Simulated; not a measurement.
`[CH3][In]([F])[c]1ccccc1` and `FCc1ccccc1` differ in one atom or group.

PBE0-D4/def2-TZVP geometries, multiplicity 1. Each molecule was computed in one conformer, which needn't be the lowest.

Elements past krypton have def2 core potentials.

```tsv
property	`[CH3][In]([F])[c]1ccccc1`
HOMO–LUMO gap (B3LYP/def2-TZVPP) / eV	5.62
size of the dipole moment (B3LYP/def2-TZVPP) / D	3.57
HOMO–LUMO gap (PBE0/def2-TZVPP) / eV	6.08
HOMO energy (B3LYP/def2-TZVPP) / eV	-7.24
LUMO energy (PBE/def2-TZVPP) / eV	-2.12
LUMO energy (ωB97M-V/def2-TZVPP) / eV	0.19
```

Question: Give the same properties after the change, and the shifts. (An estimate is asked.)

Answer: The calculation gave: 
```json
{"property": "HOMO–LUMO gap (B3LYP/def2-TZVPP) / eV", "`FCc1ccccc1`": "6.39", "shift": "0.77"}
{"property": "size of the dipole moment (B3LYP/def2-TZVPP) / D", "`FCc1ccccc1`": "1.57", "shift": "-2.00"}
{"property": "HOMO–LUMO gap (PBE0/def2-TZVPP) / eV", "`FCc1ccccc1`": "6.80", "shift": "0.72"}
{"property": "HOMO energy (B3LYP/def2-TZVPP) / eV", "`FCc1ccccc1`": "-6.98", "shift": "0.26"}
{"property": "LUMO energy (PBE/def2-TZVPP) / eV", "`FCc1ccccc1`": "-1.29", "shift": "0.83"}
{"property": "LUMO energy (ωB97M-V/def2-TZVPP) / eV", "`FCc1ccccc1`": "1.61", "shift": "1.42"}
```

With PBE0 the HOMO rises by 0.27 eV and the LUMO rises by 0.99 eV, so the gap widens by about 0.72 eV. PBE moves the HOMO by 0.30 eV and ωB97M-V by 0.27 eV. Dipoles are sizes alone; their direction can turn.

B3LYP here is the variant with VWN-RPA as its local correlation; programs differ in this.

Positive LUMOs are unbound, so they and the gaps depend on the basis.

Wall times of runs on species here (15 to 17 atoms): PBE0-D4/def2-TZVPP single point (2 runs), 3.8 to 12 s each on 2 to 4 threads, plus one NVIDIA H100 GPU for one of the runs; PBE0-D4/def2-TZVP vibrational analysis, 10 min on 4 threads. They ran on AMD EPYC 7R13 or Arm Neoverse V1. The hosts and some GPUs were shared with other jobs. The program was a development build.
